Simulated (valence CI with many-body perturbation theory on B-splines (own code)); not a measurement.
## Forbidden lines of Cf⁷⁷⁺

Calculated by configuration interaction combined with many-body perturbation theory (CI+MBPT): three valence electrons over a frozen Dirac-Fock core [Ar], a basis of 9 s, 9 p, 10 d, 8 f, 5 g, 3 h, 1 i functions for each j, with the one-electron correlation potential Σ1 (screened to all orders), the two-electron term Σ2, the three-electron term Σ3, Breit, model QED; selected single and double excitations, second order for the rest (own B-spline code, finite nucleus).

The last digits are not significant, and no measured levels were compared; by estimate large intervals hold to a few tenths of a per cent, small ones and those within an open d or f shell to about a per cent. Only levels of the ground parity were solved; by the run's estimate the other parity begins above the list, which can be wrong where configurations are misplaced.

Lines 1 to 7 of 7 in falling wavelength, among levels below 328.81 eV, chosen from the decays that carry over 1 % of a level's rate. Wavelengths and rates use the calculated energies. Electric multipoles are in the length gauge, E1 and E2 with the static RPA response of the core. S is in atomic units (e²a₀⁴ for E2 and M2, e²a₀⁶ for E3), for M1 in squared Bohr magnetons. Weak lines are less certain than strong ones. Lines between different terms over intervals too small for the method are left out, as are lines whose strength nearly cancels. The highest levels of a list are the least certain.

Levels are named by their leading jj configuration (3d3/2^4 stands for four electrons in 3d with j = 3/2), which in mixed levels can hold well under half, so a name can repeat and another be missing. Letters in brackets count levels of one name in rising energy.

```json
{"λ vac (nm)": "106.5", "Upper": "(3d3/2^2 3d5/2) J=9/2", "Lower": "(3d3/2^2 3d5/2) J=5/2 [a]", "Type": "E2", "A (s⁻¹)": "1.92e-04", "S (a.u.)": "2.35e-06"}
{"λ vac (nm)": "89.55", "Upper": "(3d3/2^2 3d5/2) J=7/2", "Lower": "(3d3/2^2 3d5/2) J=5/2 [a]", "Type": "M1", "A (s⁻¹)": "1.26e+04", "S (a.u.)": "2.67e+00"}
{"λ vac (nm)": "4.702", "Upper": "(3d3/2^2 3d5/2) J=5/2 [a]", "Lower": "(3d3/2^3) J=3/2", "Type": "M1", "A (s⁻¹)": "1.99e+08", "S (a.u.)": "4.61e+00"}
{"λ vac (nm)": "4.556", "Upper": "(3d3/2^2 3d5/2) J=3/2", "Lower": "(3d3/2^3) J=3/2", "Type": "M1", "A (s⁻¹)": "1.55e+08", "S (a.u.)": "2.17e+00"}
{"λ vac (nm)": "4.468", "Upper": "(3d3/2^2 3d5/2) J=7/2", "Lower": "(3d3/2^3) J=3/2", "Type": "E2", "A (s⁻¹)": "8.30e+04", "S (a.u.)": "1.06e-04"}
{"λ vac (nm)": "4.431", "Upper": "(3d3/2^2 3d5/2) J=1/2", "Lower": "(3d3/2^3) J=3/2", "Type": "M1", "A (s⁻¹)": "5.64e+07", "S (a.u.)": "3.64e-01"}
{"λ vac (nm)": "3.922", "Upper": "(3d3/2^2 3d5/2) J=5/2 [b]", "Lower": "(3d3/2^3) J=3/2", "Type": "M1", "A (s⁻¹)": "1.07e+07", "S (a.u.)": "1.43e-01"}
```

The run behind this took 32 s of wall time on one thread of Intel Xeon at 2.6 GHz (Ice Lake). The host was shared, so the time is rough.
